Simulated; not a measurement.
C$_{4}$H$_{7}$ (SMILES [CH]=C(C)C), doublet (typed; the unrestricted solution is spin-contaminated), geometry from GFN2-xTB.

The program was given this input:
Input:
```yaml
crystal:
  periodic: [false, false, false]
  atoms:
    - {symbol: C, position_ang: [-0.58325847, 1.37317295, 0.14611055]}
    - {symbol: C, position_ang: [-0.05942705, 0.19642832, 0.02072700]}
    - {symbol: C, position_ang: [1.42649184, -0.04454817, -0.01492354]}
    - {symbol: C, position_ang: [-0.88552327, -1.07657825, -0.10483693]}
    - {symbol: H, position_ang: [-1.54492306, 1.82535471, 0.19979221]}
    - {symbol: H, position_ang: [1.97117584, 0.89045585, 0.07775033]}
    - {symbol: H, position_ang: [1.71669202, -0.70533127, 0.80104646]}
    - {symbol: H, position_ang: [1.70400310, -0.52410187, -0.95283252]}
    - {symbol: H, position_ang: [-1.94895924, -0.85682787, -0.07443627]}
    - {symbol: H, position_ang: [-0.65020825, -1.56929464, -1.04663682]}
    - {symbol: H, position_ang: [-0.63747872, -1.75110392, 0.71285412]}
basis:
  gaussian:
    orbitals: STO-3G
magnetization: {spin_polarized: true, initial_magnetization: 1}
correlation: {method: ccsd_t, electrons: outside_noble_gas}
accuracy: high
```

### Question
What is the computed MP2 correlation energy (unnamed code with CCSD(T)/STO-3G)?

### Answer
-0.1807 Eh

### Question
Estimate the total energy that CCSD(T)/STO-3G returns for this input.

### Answer
-153.8601 Eh

### Question
Give the SCF-reference <S^2> at the level CCSD(T)/STO-3G.

### Answer
1.080

### Question
What T1 diagnostic does CCSD(T)/STO-3G give?

### Answer
0.037
